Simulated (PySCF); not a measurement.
PySCF input:

```python
from pyscf import gto, scf, dft

mol = gto.M(
    atom='''
    Si   -0.11279078   -0.04753227    0.67989811
    O     0.43321028   -1.25423642   -0.49036843
    H     1.18036507   -0.89573951   -0.98392959
    O    -0.28070294    1.31850603   -0.42893945
    H    -0.82135288    1.04703434   -1.18018088
    ''',
    basis='def2-tzvpd',
    charge=-1,
    spin=1,
    verbose=4,
)

mf = dft.UKS(mol, xc='pw6b95').density_fit(auxbasis='def2-universal-jkfit')
mf.grids.level = 3
mf.conv_tol = 1e-9
mf.max_cycle = 100
mf.max_memory = 1500
mf.kernel()
if not mf.converged:
    mf = mf.newton()
    mf.kernel(mf.make_rdm1())
for _ in range(2):
    mo, _, stable, _ = mf.stability(return_status=True)
    if stable:
        break
    mf.kernel(mf.make_rdm1(mo, mf.mo_occ))
mf.analyze()
```

Question: Which total energy does the run end on?

Answer: -441.69713 Eh (PW6B95/def2-TZVPD).
